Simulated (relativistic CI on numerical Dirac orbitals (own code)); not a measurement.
# Inner-shell lines of Bk⁸³⁺

Computed by Dirac-Coulomb-Breit CI, KLI orbitals optimised for each configuration, QED by a radiative potential, valence Slater integrals scaled by 0.9 (own radial code, finite nucleus).

CI space (outside the closed core 1s2 2s2): 2p6 3s2 3p2, 2p5 3s2 3p2 3d, 2p5 3s2 3p2 4s, 2p5 3s2 3p2 4d, 2p5 3s 3p3 4s, 2p6 3s 3p3. Levels of other configurations are missing.

The table holds the strongest lines. The upper levels have an inner-shell vacancy. Auger decay, open to those above the ionisation limit, is not computed, and radiative decays to configurations outside the model are missing too. Absolute energies can be off by a few tenths of a per cent, and at this charge the scaling can make term splittings too narrow, so close lines can change order. LS names give the leading component, which can be well under half, for lower levels too. Brackets number the levels in order of energy.

| λ (Å) | Upper | Lower | A (s⁻¹) | gA (s⁻¹) |
| --- | --- | --- | --- | --- |
| 0.764463 | 2p5 3s2 3p2 3d 3D°_3 [104] | 2p6 3s2 3p2 3P_2 [6] | 2.92e+15 | 2.05e+16 |
| 0.764394 | 2p5 3s2 3p2 3d 3P°_2 [66] | 2p6 3s2 3p2 3P_1 [2] | 3.58e+15 | 1.79e+16 |
| 0.764035 | 2p5 3s2 3p2 3d 3D°_1 [23] | 2p6 3s2 3p2 3P_0 [1] | 8.26e+15 | 2.48e+16 |
| 0.763505 | 2p5 3s2 3p2 3d 1F°_3 [72] | 2p6 3s2 3p2 1D_2 [3] | 5.30e+15 | 3.71e+16 |
| 0.763367 | 2p5 3s2 3p2 3d 3P°_2 [70] | 2p6 3s2 3p2 3P_1 [2] | 3.17e+15 | 1.58e+16 |
| 0.763281 | 2p5 3s2 3p2 3d 1D°_2 [74] | 2p6 3s2 3p2 1D_2 [3] | 7.12e+15 | 3.56e+16 |
| 0.763252 | 2p5 3s2 3p2 3d 3D°_3 [110] | 2p6 3s2 3p2 3P_2 [6] | 2.93e+15 | 2.05e+16 |
| 0.763245 | 2p5 3s2 3p2 3d 3D°_1 [71] | 2p6 3s2 3p2 3P_1 [2] | 7.00e+15 | 2.10e+16 |
| 0.763192 | 2p5 3s2 3p2 3d 1P°_1 [75] | 2p6 3s2 3p2 1D_2 [3] | 7.14e+15 | 2.14e+16 |
| 0.763022 | 2p5 3s2 3p2 3d 1P°_1 [115] | 2p6 3s2 3p2 1S_0 [7] | 7.71e+15 | 2.31e+16 |
| 0.762681 | 2p5 3s2 3p2 3d 3P°_2 [112] | 2p6 3s2 3p2 3P_2 [6] | 7.34e+15 | 3.67e+16 |
| 0.762477 | 2p5 3s2 3p2 3d 3P°_1 [113] | 2p6 3s2 3p2 3P_2 [6] | 7.30e+15 | 2.19e+16 |
| 0.591595 | 2p5 3s2 3p2 3d 3G°_3 [167] | 2p6 3s2 3p2 1D_2 [3] | 3.68e+15 | 2.57e+16 |
| 0.591469 | 2p5 3s2 3p2 3d 3D°_1 [121] | 2p6 3s2 3p2 3P_0 [1] | 4.77e+15 | 1.43e+16 |
| 0.590782 | 2p5 3s2 3p2 3d 3D°_2 [298] | 2p6 3s2 3p2 3P_2 [6] | 4.00e+15 | 2.00e+16 |
| 0.590639 | 2p5 3s2 3p2 3d 3D°_3 [299] | 2p6 3s2 3p2 3P_2 [6] | 4.83e+15 | 3.38e+16 |
| 0.585774 | 2p5 3s2 3p2 4d 1F°_3 [224] | 2p6 3s2 3p2 1D_2 [3] | 1.96e+15 | 1.37e+16 |
| 0.585572 | 2p5 3s2 3p2 4d 3D°_3 [331] | 2p6 3s2 3p2 3P_2 [6] | 2.08e+15 | 1.46e+16 |
| 0.585432 | 2p5 3s2 3p2 4d 3P°_2 [332] | 2p6 3s2 3p2 3P_2 [6] | 2.93e+15 | 1.47e+16 |
| 0.474791 | 2p5 3s2 3p2 4d 3D°_3 [455] | 2p6 3s2 3p2 3P_2 [6] | 2.08e+15 | 1.45e+16 |

The run behind this took 1.2 s on one thread (processor not recorded).
